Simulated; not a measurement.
H$_{5}$OSi$_{2}$, charge +1, singlet, at a GFN2-xTB geometry (a state made from the parent by changing its charge), atoms displaced at random by about 0.08 Å a coordinate; the program with B3LYP/STO-3G, gradient.

Input for the program:
Input:
```yaml
crystal:
  periodic: [false, false, false]
  atoms:
    - {symbol: Si, position_ang: [1.71127875, -0.29416365, 0.25560148]}
    - {symbol: O, position_ang: [0.17993887, -0.09762192, -0.09987753]}
    - {symbol: Si, position_ang: [-1.68675274, 0.41083206, -0.35379042]}
    - {symbol: H, position_ang: [2.02411414, -1.63998451, -0.19773685]}
    - {symbol: H, position_ang: [2.42514395, 0.71563792, 0.99517343]}
    - {symbol: H, position_ang: [-1.40992385, 1.83123210, -0.56729804]}
    - {symbol: H, position_ang: [-1.95122838, -0.62677058, -1.29826927]}
    - {symbol: H, position_ang: [-2.14364417, 0.12357940, 0.98851333]}
basis:
  gaussian:
    orbitals: STO-3G
hamiltonian:
  xc: b3lyp
total_charge: 1
output: {forces: true}
```

Problem. Write the output that the program gives for this input, abridged.

Solution. 
```
Functional definition: B3LYP
325 factors; integrals over basis functions are off by at most 2.6e-5 eV
mean field evaluation 1: about -17658.0956 eV, gradient 4.5e1 eV
mean field evaluation 2: about -17531.4447 eV, gradient 1.8e2 eV
mean field evaluation 4: about -17666.6287 eV, gradient 3.0e0 eV
mean field evaluation 8: about -17666.6271 eV, gradient 1.2e-1 eV
mean field evaluation 16: about -17666.6271 eV, gradient 2.6e-6 eV
mean field -17666.62712158 eV, -649.2365718481 hartree, gradient 2.6e-6 eV, S^2 0.000000; 0 other end points of the search recorded, 0 dependent functions left out
the calculation of the forces begins
reference -17666.62730366 eV, -649.2365785396 hartree; 20, 20 occupied and 8, 8 virtual orbitals, 325 factors
Total energy: -17666.62730366 eV, -649.2365785396 hartree
Atom 0 at     1.711279    -0.294164     0.255601 Å, force    -2.651522    -0.380783    -0.751466 eV/Å
Atom 1 at     0.179939    -0.097622    -0.099878 Å, force    -1.618173     0.731342     0.034087 eV/Å
Atom 2 at    -1.686753     0.410832    -0.353790 Å, force     4.538738    -0.403247     1.679565 eV/Å
Atom 3 at     2.024114    -1.639985    -0.197737 Å, force     0.846058     0.080300     0.200544 eV/Å
Atom 4 at     2.425144     0.715638     0.995173 Å, force     0.440968     0.154245     0.147639 eV/Å
Atom 5 at    -1.409924     1.831232    -0.567298 Å, force    -0.646608    -0.312432    -0.495235 eV/Å
Atom 6 at    -1.951228    -0.626771    -1.298269 Å, force    -0.583846     0.077534    -0.749035 eV/Å
Atom 7 at    -2.143644     0.123579     0.988513 Å, force    -0.325616     0.053041    -0.066099 eV/Å
Dipole moment:     0.280732     0.058358     0.047035 e Å
```
